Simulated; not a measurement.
Hs+, configuration [Rn] 5f14 6d5 7p2 (not the ground configuration).

Calculated with a radial shooting solver on a logarithmic mesh with Libxc functionals: scalar-relativistic Kohn-Sham, LDA (Slater exchange, Perdew-Wang correlation), spin-polarised, spherical densities, point nucleus; open shells are filled with parallel spins first (spin-orbit coupling, left out, can overturn this in heavy ions).

Energy parts (hartree):
part                        energy
total                  -42603.5987
kinetic                 55417.3965
electron-nucleus      -112691.3160
Hartree                 15287.5995
exchange-correlation     -617.2788

Orbitals (lengths in bohr, moments of r in powers of bohr):
orbital,occ.,eigenvalue (hartree),<r^4>
1s up,1,-6432.822,7.711e-08
1s down,1,-6432.821,7.711e-08
2s up,1,-1286.893,9.641e-06
2s down,1,-1286.888,9.641e-06
2p up,3,-986.0230,0.00001109
2p down,3,-986.0178,0.00001109
3s up,1,-341.3461,0.0003425
3s down,1,-341.3434,0.0003425
3p up,3,-260.7805,0.0004880
3p down,3,-260.7778,0.0004879
3d up,5,-209.1609,0.0003893
3d down,5,-209.1568,0.0003893
4s up,1,-95.59440,0.006467
4s down,1,-95.58953,0.006467
4p up,3,-69.54475,0.01022
4p down,3,-69.53999,0.01022
4d up,5,-49.89536,0.01244
4d down,5,-49.88995,0.01243
4f up,7,-31.07501,0.01164
4f down,7,-31.06991,0.01164
5s up,1,-24.11437,0.09663
5s down,1,-24.10399,0.09663
5p up,3,-15.53752,0.1750
5p down,3,-15.52760,0.1748
5d up,5,-8.51724,0.3132
5d down,5,-8.50585,0.3116
5f up,7,-2.09172,1.026
5f down,7,-2.06674,0.9782
6s up,1,-4.41654,1.921
6s down,1,-4.36822,1.872
6p up,3,-2.27192,5.105
6p down,3,-2.18673,4.899
6d up,5,-0.68790,28.15
6d down,0,-0.56627,29.50
7p up,2,-0.36064,271.8
7p down,0,-0.27151,409.9

The highest occupied level is 7p up at -9.813 eV. The configuration is held as typed, so some empty levels lie below it. The density falls to 0.001 e/bohr^3 at r = 4.84 bohr. Summed over all electrons, <r^2> = 81.84 bohr^2, which gives a Langevin (diamagnetic) susceptibility term of -64.8 x 10^-6 cm^3/mol. Spin moment in Bohr magnetons: 7.

Timing: the run behind this took 0.51 s of wall time on one thread (processor not recorded).
